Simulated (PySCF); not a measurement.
The same groups moved round the core (benzothiophene chloro+silyl). Gas-phase values, no solvent. Strings in code marks are SMILES. All members: neutral, multiplicity 1. Level: ωB97X-D3(BJ)/def2-TZVP // PBE0-D3(BJ)/def2-SVP (PySCF). Delta-SCF ions had no search for a lower state.  The removal energy is E(N − 1 electrons) − E(N electrons) at the parent's geometry; ε(HOMO) is measured against the vacuum level.

| species | −ε(HOMO) (eV) | vertical ionisation energy (Delta-SCF) (eV) |
|---|---|---|
| `[SiH3]c1cc2c(Cl)cccc2s1` | 8.59 | 8.31 |
| `[SiH3]c1ccc(Cl)c2ccsc12` | 8.61 | 8.34 |
| `[SiH3]c1cc2ccc(Cl)cc2s1` | 8.64 | 8.33 |
| `[SiH3]c1cc(Cl)cc2sccc12` | 8.64 | 8.35 |
| `[SiH3]c1c(Cl)ccc2sccc12` | 8.68 | 8.41 |
| `[SiH3]c1cc2sccc2cc1Cl` | 8.70 | withheld |
| `[SiH3]c1cc(Cl)cc2ccsc12` | 8.71 | 8.44 |

Fit vertical ionisation energy (Delta-SCF) = a + b·x to the 6 complete rows by least squares, with x = −ε(HOMO) in eV. Give a, b and the rms residual, and predict the withheld value.

Means of the 6 rows: x̄ = 8.645, ȳ = 8.3633 eV. Σ(x − x̄)² = 0.00975 and Σ(x − x̄)(y − ȳ) = 0.0106, so b = 1.087 and a = ȳ − b·x̄ = -1.034 eV. The rms residual is 0.014 eV. At x = 8.7 the line gives 8.42 eV. The run for `[SiH3]c1cc2sccc2cc1Cl` gave 8.43 eV, so the line is off by 0.01 eV, within twice the rms residual.

Codes: PySCF.
